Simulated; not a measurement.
# Nudged elastic band run: CH$_{6}$Sn

Input file:

```yaml
crystal:
  periodic: [false, false, false]
  atoms:
    - { symbol: Sn, position_ang: [0.449558, 0.018836, 0.037516] }
    - { symbol: C, position_ang: [1.059179, -0.022016, 2.100392] }
    - { symbol: H, position_ang: [0.181699, -0.138544, 2.751395] }
    - { symbol: H, position_ang: [1.744861, -0.863109, 2.272904] }
    - { symbol: H, position_ang: [1.572547, 0.914457, 2.358841] }
    - { symbol: H, position_ang: [1.825986, 0.161916, -0.977663] }
    - { symbol: H, position_ang: [-0.589715, 1.355269, -0.244812] }
    - { symbol: H, position_ang: [-0.385714, -1.426809, -0.360273] }
basis:
  gaussian: { orbitals: def2-SVP }
hamiltonian:
  xc: pbe0
neb:
  order_check: false
  images: 7
  f_tol: 0.05
  max_iterations: 60
  final_atoms:
    - { symbol: Sn, position_ang: [0.04587955, -0.0444501, -0.96180013] }
    - { symbol: C, position_ang: [1.52771811, 0.02504794, 1.84214176] }
    - { symbol: H, position_ang: [0.45152466, -0.19256763, 1.74913156] }
    - { symbol: H, position_ang: [2.00624773, -0.8072555, 2.37404029] }
    - { symbol: H, position_ang: [1.6500203, 0.9629959, 2.39826934] }
    - { symbol: H, position_ang: [2.0253541, 0.13351096, 0.86294623] }
    - { symbol: H, position_ang: [-0.91519055, 1.22542808, -0.16242336] }
    - { symbol: H, position_ang: [-0.9331529, -1.30270966, -0.1640057] }
  initial_path:
    images:
      - { positions_ang: [[0.449558, 0.018836, 0.037516], [1.059179, -0.022016, 2.100392], [0.181699, -0.138544, 2.751395], [1.744861, -0.863109, 2.272904], [1.572547, 0.914457, 2.358841], [1.825986, 0.161916, -0.977663], [-0.589715, 1.355269, -0.244812], [-0.385714, -1.426809, -0.360273]] }
      - { positions_ang: [[0.33987847, 0.01769953, 0.02618529], [1.14246865, -0.01974004, 2.04855457], [0.23315505, -0.18443568, 2.62583607], [1.84688971, -0.83017152, 2.27060959], [1.58551699, 0.93638047, 2.3385318], [1.84321606, 0.12178711, -0.61959921], [-0.6414242, 1.37744348, -0.32857722], [-0.49129973, -1.41896334, -0.42324089]] }
      - { positions_ang: [[0.23019894, 0.01656305, 0.01485458], [1.2257583, -0.01746408, 1.99671713], [0.2846111, -0.23032736, 2.50027714], [1.94891841, -0.79723405, 2.26831519], [1.59848698, 0.95830394, 2.31822261], [1.86044612, 0.08165822, -0.26153542], [-0.69313339, 1.39961796, -0.41234244], [-0.59688546, -1.41111769, -0.48620878]] }
      - { positions_ang: [[0.12051941, 0.01542658, 0.00352387], [1.30904795, -0.01518812, 1.9448797], [0.33606714, -0.27621903, 2.3747182], [2.05094712, -0.76429657, 2.26602078], [1.61145697, 0.98022741, 2.29791341], [1.87767618, 0.04152933, 0.09652837], [-0.74484259, 1.42179244, -0.49610766], [-0.70247119, -1.40327203, -0.54917668]] }
      - { positions_ang: [[0.01083989, 0.01429011, -0.00780684], [1.3923376, -0.01291216, 1.89304227], [0.38752319, -0.32211071, 2.24915927], [2.15297583, -0.7313591, 2.26372637], [1.62442696, 1.00215088, 2.27760422], [1.89490624, 0.00140044, 0.45459216], [-0.79655178, 1.44396693, -0.57987287], [-0.80805692, -1.39542638, -0.61214457]] }
      - { positions_ang: [[0.0195998, -0.00039494, -0.24630516], [1.42618272, -0.00342214, 1.88031714], [0.40352356, -0.28972494, 2.12415234], [2.1162938, -0.7503332, 2.29130485], [1.6308253, 0.99236213, 2.3077705], [1.9275182, 0.03442807, 0.55668067], [-0.82621147, 1.38933222, -0.4755105], [-0.83933092, -1.3722472, -0.50010985]] }
      - { positions_ang: [[0.02835972, -0.01508, -0.48480348], [1.46002785, 0.00606789, 1.86759201], [0.41952393, -0.25733917, 1.99914542], [2.07961178, -0.7693073, 2.31888333], [1.63722363, 0.98257339, 2.33793678], [1.96013017, 0.0674557, 0.65876919], [-0.85587117, 1.33469751, -0.37114812], [-0.87060491, -1.34906802, -0.38807513]] }
      - { positions_ang: [[0.03711964, -0.02976505, -0.72330181], [1.49387298, 0.01555791, 1.85486689], [0.43552429, -0.2249534, 1.87413849], [2.04292976, -0.7882814, 2.34646181], [1.64362197, 0.97278465, 2.36810306], [1.99274213, 0.10048333, 0.76085771], [-0.88553086, 1.28006279, -0.26678574], [-0.9018789, -1.32588884, -0.27604041]] }
      - { positions_ang: [[0.04587955, -0.0444501, -0.96180013], [1.52771811, 0.02504794, 1.84214176], [0.45152466, -0.19256763, 1.74913156], [2.00624773, -0.8072555, 2.37404029], [1.6500203, 0.9629959, 2.39826934], [2.0253541, 0.13351096, 0.86294623], [-0.91519055, 1.22542808, -0.16242336], [-0.9331529, -1.30270966, -0.1640057]] }
```

Launched with:

```bash
$ dft run input.yaml --threads 1 --pin off --max-ram 2048MiB --backend cpu --events-out ev --progress --plain --runs-dir out
```

Output, in part (warnings, iteration lines, the closing report on the highest movable image, with atoms numbered from 0):

```
NEB end point (image 0): max|allowed force component| = 4.707e-3 eV/Å (the criterion of neb.relax_end_points is 1.000e-2)
NEB end point (image 8): max|allowed force component| = 1.461e-2 eV/Å (the criterion of neb.relax_end_points is 1.000e-2)
NEB iter   1: max|band force component| = 3.372e0 eV/Å  barrier→ = 4.3380 eV  barrier← = 3.9499 eV  Δτ_max = 0.2000 Å  (217 SCF iters)
NEB iter   2: max|band force component| = 1.594e0 eV/Å  barrier→ = 3.0957 eV  barrier← = 2.7075 eV  Δτ_max = 0.1899 Å  (190 SCF iters)
NEB iter   3: max|band force component| = 1.456e0 eV/Å  barrier→ = 2.6439 eV  barrier← = 2.2558 eV  Δτ_max = 0.1508 Å  (183 SCF iters)
NEB iter   4: max|band force component| = 5.053e-1 eV/Å  barrier→ = 2.3359 eV  barrier← = 1.9478 eV  Δτ_max = 0.1984 Å  (181 SCF iters)
NEB iter   5: max|band force component| = 6.124e-1 eV/Å  barrier→ = 2.2928 eV  barrier← = 1.9046 eV  Δτ_max = 0.0553 Å  (179 SCF iters)
NEB iter   6: max|band force component| = 8.616e-1 eV/Å  barrier→ = 2.2822 eV  barrier← = 1.8941 eV  CI = image 4  Δτ_max = 0.0905 Å  (182 SCF iters)
NEB iter   7: max|band force component| = 4.482e-1 eV/Å  barrier→ = 2.3664 eV  barrier← = 1.9782 eV  CI = image 4  Δτ_max = 0.0373 Å  (185 SCF iters)
NEB iter   8: max|band force component| = 2.043e-1 eV/Å  barrier→ = 2.3610 eV  barrier← = 1.9728 eV  CI = image 4  Δτ_max = 0.0121 Å  (173 SCF iters)
NEB iter   9: max|band force component| = 1.026e-1 eV/Å  barrier→ = 2.3596 eV  barrier← = 1.9714 eV  CI = image 4  Δτ_max = 0.0206 Å  (162 SCF iters)
NEB iter  10: max|band force component| = 3.591e-2 eV/Å  barrier→ = 2.3590 eV  barrier← = 1.9708 eV  CI = image 4  Δτ_max = 0.0000 Å  (330 SCF iters)
Total energy: -6960.93662589 eV, -255.8097027093 hartree
Atom 0 at     0.322260     0.020100    -0.474279 Å, force     0.006219    -0.000661     0.019566 eV/Å
Atom 1 at     1.173564    -0.008556     1.859069 Å, force    -0.017923    -0.019861     0.018184 eV/Å
Atom 2 at     0.252927    -0.319513     2.369569 Å, force     0.014551     0.017569    -0.016976 eV/Å
Atom 3 at     1.983038    -0.716956     2.074301 Å, force    -0.001541     0.000695    -0.003549 eV/Å
Atom 4 at     1.455955     1.016826     2.125289 Å, force     0.000915    -0.003383    -0.005084 eV/Å
Atom 5 at     1.880986    -0.021307     0.230538 Å, force    -0.009477     0.008665    -0.009030 eV/Å
Atom 6 at    -0.594645     1.415934    -0.076011 Å, force     0.002698    -0.008004    -0.002324 eV/Å
Atom 7 at    -0.615685    -1.386528    -0.170175 Å, force     0.004558     0.004981    -0.000787 eV/Å
Dipole moment:     0.050778    -0.002812     0.119730 e Å
```

The forces met the threshold. A vibrational analysis at the climbing image gives one clearly imaginary mode, 1157i cm⁻¹: a first-order saddle point. The orbitals stay closed-shell, which can raise the energy where a bond breaks towards radicals; this wasn't checked here.

Final band (atoms are numbered from 1 in the order of the input):

| image | path coordinate (Å) | energy (eV) | Sn1–C2 (Å) | Sn1–H6 (Å) | C2–H6 (Å) |
| --- | --- | --- | --- | --- | --- |
| 0 | 0.00 | 0.00 | 2.15 | 1.72 | 3.18 |
| 1 | 0.46 | 0.05 | 2.14 | 1.71 | 2.98 |
| 2 | 0.91 | 0.47 | 2.13 | 1.69 | 2.58 |
| 3 | 1.37 | 1.53 | 2.23 | 1.66 | 2.16 |
| 4 | 1.82 | 2.36 | 2.48 | 1.71 | 1.78 |
| 5 | 2.25 | 1.47 | 2.62 | 1.87 | 1.34 |
| 6 | 2.68 | 0.50 | 2.92 | 2.15 | 1.13 |
| 7 | 3.10 | 0.40 | 3.15 | 2.47 | 1.11 |
| 8 | 3.53 | 0.39 | 3.17 | 2.70 | 1.10 |

Run time: 110 s on 1 thread of Intel(R) Xeon(R) 6975P-C (Granite Rapids) (shared host), peak memory 0.15 GiB.
